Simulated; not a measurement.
Two structures of CH5BCl2, closed shell, reached by relaxing down either side of one saddle point (PBE0-D4/def2-TZVP). Energies are electronic, without zero-point energy. Program: an electronic-structure code. Basis: def2-TZVPP and def2-QZVPP. Cores are frozen in the correlated methods. Extrapolation: Hartree–Fock as exp(−7.88 √X), correlation as X^−2.97. First:

B1  (-1.970, 0.023, -0.297)
H2  (-2.094, -0.625, 0.690)
Cl3  (-1.778, -0.771, -1.826)
Cl4  (-1.995, 1.754, -0.195)
H5  (0.756, -0.518, 0.904)
C6  (1.567, -0.076, 0.325)
H7  (2.113, 0.628, 0.952)
H8  (2.239, -0.864, -0.012)
H9  (1.162, 0.449, -0.540)
(Å)

Second:

B1  (-0.392, 0.448, -0.746)
H2  (-1.605, -1.206, 1.655)
Cl3  (-1.131, -0.682, -1.861)
Cl4  (-1.346, 1.827, -0.240)
H5  (-0.946, -1.355, 1.971)
C6  (1.070, 0.262, -0.263)
H7  (1.247, 0.713, 0.714)
H8  (1.376, -0.786, -0.254)
H9  (1.727, 0.778, -0.976)
(Å)

Which bonds change from the first to the second?

BHCl₂ ([Cl][BH][Cl]) + CH₄ → CH₃BCl₂ ([CH3][B]([Cl])[Cl]) + H₂; bonds formed: B1–C6, H2–H5; bonds broken: B1–H2, H5–C6.

Give the saddle point's structure and its height above each. (To be estimated.)

By the calculation: 40.79 kcal/mol above the first and 37.09 kcal/mol above the second (CCSD(T) at an estimated basis limit (MP2 extrapolated from triple and quadruple zeta, plus CCSD(T) − MP2 in triple zeta)).
| atom | x (Å) | y (Å) | z (Å) |
| --- | --- | --- | --- |
| B1 | -0.7932 | 0.0322 | -0.1549 |
| H2 | -1.2456 | -0.6503 | 0.8419 |
| Cl3 | -1.1942 | -0.9062 | -1.6332 |
| Cl4 | -1.4174 | 1.7038 | 0.0527 |
| H5 | -0.1692 | -0.5245 | 0.7898 |
| C6 | 0.9371 | 0.0400 | 0.0621 |
| H7 | 1.3128 | 0.5909 | 0.9257 |
| H8 | 1.4419 | -0.9205 | -0.0516 |
| H9 | 1.1281 | 0.6347 | -0.8322 |

The T1 diagnostic stays at or below 0.011. The start structure is not quite a true minimum (one mode of 51i cm⁻¹). The end structure is not quite a true minimum (one mode of 74i cm⁻¹).

Labels in which every atom is bracketed show which atoms are joined, not bond orders.

For scale, one of the runs: CCSD(T)/def2-TZVPP, 216 basis functions, launched by `dft run in.yaml --threads 4 --pin off --events-out ev --progress --plain --max-ram 9574MiB`. Hardware: 4 CPU threads of a Oxide Virtual Turin-like, shared host. Wall time 42 s; peak host memory 3.1 GiB.
